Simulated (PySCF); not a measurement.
# From computed data to an observable: oscillator strength and radiative lifetime

Al2(mu-F)2(F)4 (Al2F6), SMILES [F][Al]([F])[F].[Al]([F])([F])[F] (of the two monomers; the molecule is their bridged dimer), neutral, multiplicity 1.

Coordinates come from a B3LYP-D3(BJ)/def2-SVP optimisation. The isomer is the one that the SMILES or the coordinates give; other isomers of the formula were not compared.

PySCF with TDA-M06-2X/def2-SVPD puts the first singlet state with f over 0.02 at 9.99 eV (vertical), with the transition dipole (0.000, -0.356, 0.000) in atomic units.

Task: Find the oscillator strength, the wavelength and the radiative lifetime that this transition would have in vacuum if emission retraced absorption.

Result: 
|μ|² = 0.1267 au, so |μ| = 0.90 D. ΔE = 9.99/27.211 = 0.3671 hartree. f = (2/3) ΔE |μ|² = 0.031 (the program prints 0.031).
λ = 1239.84/9.99 = 124 nm; ν = 80575 cm⁻¹.
Einstein's coefficient A = 0.6670 ν² f s⁻¹ (ν in cm⁻¹) = 1.3e8 s⁻¹, so τ = 1/A = 7.4 ns. This state is S1. The figure is the radiative limit of this one transition; relaxation, internal conversion, crossing to triplets and a medium change what is measured.
